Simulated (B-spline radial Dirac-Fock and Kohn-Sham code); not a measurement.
## Widths and yields of inner-shell holes in Np⁶⁺

System: neptunium as Np⁶⁺ in the configuration [Rn] 5f1.

Calculated with a radial atomic solver, using independent-particle rates on relativistic LDA orbitals of the hole state (multipoles up to L = 3, Coulomb Auger matrix elements, transition energies from Dirac-Fock).

Partial widths are in eV. Coster-Kronig decay leaves a hole in the same principal shell; its rates are the weakest part of the model, often 1.5 to 2.5 times too large and more for N holes. Holes without an open Auger channel, or with an unreliable SCF state, are not listed.

| hole | radiative | Auger | Coster-Kronig | total | fluorescence yield | lifetime (fs) |
| --- | --- | --- | --- | --- | --- | --- |
| K | 94.9 | 2.09 | 0 | 97.0 | 0.978 | 0.00678 |
| L1 | 2.60 | 2.26 | 11.6 | 16.4 | 0.158 | 0.0400 |
| L2 | 4.48 | 3.13 | 1.18 | 8.78 | 0.510 | 0.0749 |
| L3 | 3.77 | 4.65 | 0 | 8.42 | 0.447 | 0.0782 |
| M1 | 0.125 | 1.67 | 17.5 | 19.3 | 0.00647 | 0.0342 |
| M2 | 0.135 | 1.78 | 12.9 | 14.8 | 0.00908 | 0.0444 |
| M3 | 0.150 | 2.49 | 8.29 | 10.9 | 0.0138 | 0.0602 |
| M4 | 0.191 | 3.38 | 0.0305 | 3.60 | 0.0531 | 0.183 |
| M5 | 0.177 | 3.61 | 0 | 3.79 | 0.0466 | 0.174 |
| N1 | 0.00744 | 0.445 | 9.88 | 10.3 | ? | ? |
| N2 | 0.00909 | 0.486 | 8.54 | 9.04 | 0.00101 | 0.0728 |
| N3 | 0.00651 | 0.553 | 6.49 | 7.05 | 0.000923 | 0.0934 |
| N4 | 0.00426 | 0.656 | 4.96 | 5.62 | 0.000758 | 0.117 |
| N5 | 0.00325 | 0.741 | 4.50 | 5.25 | 0.000620 | 0.125 |
| N6 | 0.000141 | 0.103 | 0 | 0.103 | 0.00137 | 6.40 |
| N7 | 0.000128 | 0.0982 | 0 | 0.0983 | 0.00130 | 6.70 |

**Question.** What are the fluorescence yield and the lifetime of the N1 hole?

**Answer.** The yield is the radiative width over the total, 0.000720, and the lifetime is ħ/Γ = 0.0637 fs.
